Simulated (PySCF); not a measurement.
# Where the electron goes

ZnCl2(THF)2, C8H16Cl2O2Zn (singlet state).
Geometry (PBE0-D3(BJ)/def2-SVP, Å), atoms numbered from 1 in this order:
```xyz
29
C8H16Cl2O2Zn angstrom
Zn     0.4143   -0.0984    0.2928
Cl    -0.0979   -0.7457    2.3391
Cl     2.3376    0.2157   -0.7388
O     -0.5947    1.7191    0.0580
C      0.2277    2.8296   -0.3250
C      0.7568    3.3892    0.9938
C     -0.2755    2.9153    2.0404
C     -1.3152    2.1657    1.2137
H     -0.4097    3.5549   -0.8589
H      1.0044    2.4456   -0.9984
H      1.7513    2.9705    1.2045
H      0.8544    4.4832    0.9547
H      0.1846    2.2176    2.7547
H     -0.7241    3.7415    2.6091
H     -1.7261    1.2797    1.7136
H     -2.1335    2.8221    0.8713
O     -0.6219   -1.4371   -0.9401
C     -1.0811   -2.6264   -0.2854
C      0.1337   -3.5431   -0.3090
C      0.8769   -3.1290   -1.5966
C      0.1127   -1.8949   -2.0839
H     -1.9271   -3.0325   -0.8668
H     -1.4152   -2.3439    0.7209
H      0.7479   -3.3386    0.5808
H     -0.1448   -4.6057   -0.2888
H      1.9212   -2.8632   -1.3814
H      0.8765   -3.9220   -2.3576
H      0.7610   -1.0717   -2.4090
H     -0.6137   -2.1399   -2.8768
```

Method: PySCF 2.14.0, density-fitted response routines, TDDFT B3LYP/def2-SVPD, vertical, gas phase, core orbitals frozen in the response.

Kohn–Sham orbitals with the atoms that hold most of them (Löwdin shares over 4%, at most four atoms; ? is withheld):

```
orbital  ε (eV)                             atoms
 LUMO+2    0.50    Zn1 10%, O17 9%, O4 8%, H29 7%
 LUMO+1    0.42     H12 6%, H22 6%, H27 6%, H9 6%
   LUMO   -0.21  Zn1 18%, Cl3 12%, Cl2 12%, O4 7%
   HOMO       ?                                 ?
 HOMO-1   -7.55                                 ?
 HOMO-2   -7.68          Cl3 44%, Cl2 43%, Zn1 4%
 HOMO-3   -7.78                  Cl3 44%, Cl2 40%
```

(1) Which atoms hold the HOMO-1, and with what shares?

(2) Give the leading atoms of the HOMO.

(3) What is the HOMO energy, and the HOMO–LUMO gap?

Answers

(1) Cl2 (bonded to Zn) 46%; Cl3 (bonded to Zn) 43%.

(2) Cl2 (bonded to Zn) 47%; Cl3 (bonded to Zn) 46%.

(3) ε(HOMO) = -7.48 eV; the gap is 7.26 eV (0.2670 hartree).

**Question.** The HOMO–LUMO gap is 7.26 eV. Where does the response calculation put the lowest singlet, and from which orbitals?

**Answer.** S1 is at 6.36 eV (f = 0.022), 0.90 eV below the gap, made of HOMO→LUMO (95%). 

**Question.** Give energy, strength and leading configuration of S1, S2, S3, S6 and S8, and follow the Löwdin shares of the leading atoms from the occupied to the empty orbital.

**Answer.** 
- S1 (6.36 eV, f 0.022), HOMO→LUMO (95%): Cl2 47% → 12%, Cl3 46% → 12%, Zn1 at most 4% → 18%; the Löwdin share of zinc is at most 4% in HOMO and 18% in LUMO
- S2 (6.42 eV, f 0.0000), HOMO-1→LUMO (95%): Cl2 46% → 12%, Cl3 43% → 12%, Zn1 at most 4% → 18%; the Löwdin share of zinc is at most 4% in HOMO-1 and 18% in LUMO
- S3 (6.61 eV, f 0.065), HOMO-2→LUMO (94%): Cl3 44% → 12%, Cl2 43% → 12%, Zn1 4% → 18%; the Löwdin share of zinc is 4% in HOMO-2 and 18% in LUMO
- S6 (7.32 eV, f 0.0000), HOMO→LUMO+1 (97%): Cl2 47% → at most 7%, Cl3 46% → at most 7%, H12 at most 4% → 6%, H22 at most 4% → 6%; the Löwdin share of zinc is at most 4% in HOMO and at most 7% in LUMO+1 (ligand-centred by this measure)
- S8 (7.38 eV, f 0.016), HOMO-1→LUMO+1 (75%): Cl2 46% → at most 7%, Cl3 43% → at most 7%, H12 at most 4% → 6%, H22 at most 4% → 6%; the Löwdin share of zinc is at most 4% in HOMO-1 and at most 7% in LUMO+1

Löwdin shares depend on the basis, the more so with diffuse functions.

The run took 2.7 min wall, 5.7 min CPU (grids of density and orbitals included) on 2 threads, Intel Xeon 6975P-C (x86_64), shared host with 192 logical CPUs at a one-minute load of 30, and the process peaked at 3.4 GiB of memory.
